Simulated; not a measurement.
Q: Species: Md II. Configuration: [Rn] 5f12 6d1 7s1 (not the ground configuration). Calculated with a radial shooting solver on a logarithmic mesh with Libxc functionals: Dirac Kohn-Sham, PBE, spin-unpolarised, spherical densities, point nucleus; open shells fill j = l - 1/2 first.

Spin-orbit splittings of the eigenvalues, e(l+1/2) - e(l-1/2), with zeta = 2 splitting/(2l+1) and mean radii in bohr:

shell  occ.  splitting (eV)  zeta (eV)  <r> j=l-1/2  <r> j=l+1/2
2p        6            6170       4113      0.03875      0.05031
3p        6            1456      971.0       0.1188       0.1395
3d       10           276.9      110.8       0.1196       0.1255
4p        6           397.2      264.8       0.2712       0.3103
4d       10           69.92      27.97       0.3037       0.3148
4f       14           19.54      5.583       0.2971       0.3024
5p        6           103.8      69.19       0.5723       0.6542
5d       10           15.29      6.115       0.7130       0.7407
5f       12           2.244     0.6412        1.032        1.069
6p        6               ?          ?        1.356        1.633
6d        1          0.7797     0.3119        2.664        2.867

Estimate the 6p splitting.

A: 16.29 eV (zeta = 10.86 eV).

The calculation behind this took 0.23 s of wall time on one thread of Arm Neoverse V2. The host was shared with other jobs, which can slow a run.
